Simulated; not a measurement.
One start relaxed at several levels (unnamed code in def2-TZVP; correlated levels with the program's default frozen cores; PBE unrestricted, r2SCAN unrestricted, B3LYP (VWN5) unrestricted, PBE0 unrestricted, CCSD(T) unrestricted): [MgCl]+, multiplicity 1.

```xyz
2

Mg    -0.5959    -0.5857    -0.5802
Cl     0.5959     0.5857     0.5802
```
Charge +1, spin multiplicity 1.

CCSD(T) started from a stationary point reached with PBE0/def2-TZVP. Bonds are judged by distance (1.2 times the sum of covalent radii, 1.32 for bridging hydrogen, 1.5 where pieces are held stiffly; atoms across a flat four-ring of two O, N, S or halogen bridges, and doubly bridged s-block atoms, are not joined).

```
level         first stationary point  lowering from it (kcal/mol)  final structure  point group  Cl–Mg bonds (Å)  lowest mode (cm⁻¹)  rough cost (core-s, shared machine)
------------  ----------------------  ---------------------------  ---------------  -----------  ---------------  ------------------  -----------------------------------
PBE                          minimum                          0.0       same bonds          C∞v            2.125                 530                                   10
r2SCAN                       minimum                          0.0       same bonds          C∞v            2.110                 556                                   30
B3LYP (VWN5)                 minimum                          0.0       same bonds          C∞v            2.118                 540                                   30
PBE0                         minimum                          0.0       same bonds          C∞v            2.108                 553                                   30
CCSD(T)                      minimum                          0.0       same bonds          C∞v            2.118                 551       400 (from a pre-relaxed start)
```

No other multiplicity that converged ends lower.
PBE, r2SCAN, B3LYP (VWN5), PBE0: At the end point <S²> = 0.00.
CCSD(T): At the end point <S²> of the reference = 0.00.
CCSD(T): Frozen core orbitals: 6, fewer than the noble-gas cores hold.
